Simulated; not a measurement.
A nudged elastic band was laid between two geometries of CH6GaN + H2 (11 atoms, charge 0, multiplicity 1).

The calculation used RKS PBE-D4/def2-SVP.

```yaml
movable_images: 5
climbing_image: yes
spring: 5.0 eV/Å²
optimiser: quadratic models (default)
start_path: through a guess of the saddle point
force_threshold: 0.03 eV/Å
iteration_limit: 60
end_points: relaxed
```

Initial state:

```xyz
11
Properties=species:S:1:pos:R:3
Ga -1.258 1.405 0.116
N 0.068 0.214 0.559
C 0.014 -1.236 0.542
H -2.602 0.759 -0.383
H -0.891 2.923 0.280
H 1.610 0.238 -1.543
H 2.140 0.061 -2.076
H 0.958 0.579 0.911
H 0.779 -1.684 -0.135
H 0.163 -1.685 1.551
H -0.979 -1.574 0.178
```

Final state:

```xyz
11
Properties=species:S:1:pos:R:3
Ga -0.822 1.295 -0.721
N 0.594 0.114 0.398
C 0.324 -1.334 0.380
H -2.142 0.879 0.069
H -0.202 2.735 -0.438
H 1.530 0.318 0.019
H -0.581 0.643 -2.154
H 0.597 0.475 1.363
H 1.064 -1.922 0.963
H -0.688 -1.516 0.790
H 0.325 -1.687 -0.669
```

Question: Which bonds break or form, and what moves?

Answer: Bonds broken: H6–H7. Bonds formed: Ga1–H7, N2–H6. CH6GaN + H2 becomes CH8GaN.

Question: What energy profile does the band end with?

Answer: The run converged. The highest image is number 3 of 0 to 6, 71.8 kJ/mol above the first end and 144.5 kJ/mol above the last; the last end lies 72.7 kJ/mol below the first. Neighbouring images differ by up to 1.4 eV, so the band resolves the path poorly. A vibrational analysis at the climbing image gives one clearly imaginary mode, 960i cm⁻¹: a first-order saddle point. The orbitals stay closed-shell, which can raise the energy where a bond breaks towards radicals; this wasn't checked here.

| image | path coordinate (Å) | energy (kJ/mol) | H6–H7 (Å) | Ga1–H7 (Å) | N2–H6 (Å) |
| --- | --- | --- | --- | --- | --- |
| 0 | 0.00 | 0.0 | 0.77 | 4.26 | 2.61 |
| 1 | 1.21 | 1.5 | 0.77 | 3.68 | 2.71 |
| 2 | 2.43 | 7.0 | 0.77 | 2.87 | 2.55 |
| 3 | 3.64 | 71.8 | 0.97 | 1.94 | 1.50 |
| 4 | 4.77 | -63.8 | 2.31 | 1.60 | 1.03 |
| 5 | 5.90 | -71.0 | 2.81 | 1.59 | 1.03 |
| 6 | 7.03 | -72.7 | 3.05 | 1.59 | 1.03 |

Question: What is the geometry of the highest image?

Answer: 
```xyz
11
Properties=species:S:1:pos:R:3
Ga -0.766 1.339 -0.313
N 0.553 -0.008 0.316
C 0.180 -1.387 0.595
H -2.126 0.698 -0.771
H -0.463 2.813 0.144
H 0.728 0.486 -1.092
H 0.422 1.057 -1.818
H 1.262 0.345 0.970
H 1.067 -2.057 0.628
H -0.375 -1.521 1.554
H -0.482 -1.766 -0.212
```

Time of the run: 2.1 min on 2 threads of Arm Neoverse V1 (shared host), peak memory 0.14 GiB.
